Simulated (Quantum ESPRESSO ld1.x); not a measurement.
Md3+, 98 electrons, occupied as [Rn] 5f12. Calculated with ld1.x of Quantum ESPRESSO 7.5: Dirac Kohn-Sham, PW91, spin-unpolarised, spherical densities, point nucleus; open shells are shared between the two j in proportion to 2j + 1.

Unscreened Slater integrals over Kohn-Sham orbitals (hartree). Large and small components are both included.

\begin{tabular}{lr}
integral & value \\ \hline
F0(5f7/2,5f7/2) & 0.86679 \\
F2(5f7/2,5f7/2) & 0.42848 \\
F4(5f7/2,5f7/2) & 0.27953 \\
F6(5f7/2,5f7/2) & 0.20521 \\
F0(5f7/2,5f5/2) & 0.87964 \\
F2(5f7/2,5f5/2) & 0.43518 \\
F4(5f7/2,5f5/2) & 0.28410 \\
G2(5f7/2,5f5/2) & 0.43440 \\
G4(5f7/2,5f5/2) & 0.28369 \\
G6(5f7/2,5f5/2) & 0.20837 \\
F0(5f7/2,6p3/2) & 0.64872 \\
F2(5f7/2,6p3/2) & 0.27214 \\
G2(5f7/2,6p3/2) & 0.16435 \\
G4(5f7/2,6p3/2) & 0.12294 \\
F0(5f7/2,6p1/2) & 0.73537 \\
G4(5f7/2,6p1/2) & 0.17845 \\
F0(5f7/2,6s1/2) & 0.78460 \\
G3(5f7/2,6s1/2) & 0.24064 \\
F0(5f5/2,5f5/2) & 0.89304 \\
F2(5f5/2,5f5/2) & 0.44258 \\
F4(5f5/2,5f5/2) & 0.28925 \\
F0(5f5/2,6p3/2) & 0.65345 \\
F2(5f5/2,6p3/2) & 0.26872 \\
G2(5f5/2,6p3/2) & 0.15579 \\
G4(5f5/2,6p3/2) & 0.11753 \\
F0(5f5/2,6p1/2) & 0.74242 \\
G2(5f5/2,6p1/2) & 0.23780 \\
F0(5f5/2,6s1/2) & 0.79322 \\
G3(5f5/2,6s1/2) & 0.23579 \\
F0(6p3/2,6p3/2) & 0.56300 \\
F2(6p3/2,6p3/2) & 0.30845 \\
F0(6p3/2,6p1/2) & 0.60689 \\
G2(6p3/2,6p1/2) & 0.30174 \\
F0(6p3/2,6s1/2) & 0.62839 \\
G1(6p3/2,6s1/2) & 0.35398 \\
F0(6p1/2,6p1/2) & 0.66876 \\
F0(6p1/2,6s1/2) & 0.70066 \\
G1(6p1/2,6s1/2) & 0.48320 \\
F0(6s1/2,6s1/2) & 0.73893 \\
\end{tabular}

Timing: the calculation behind this took 1.7 s on one thread (processor not recorded).
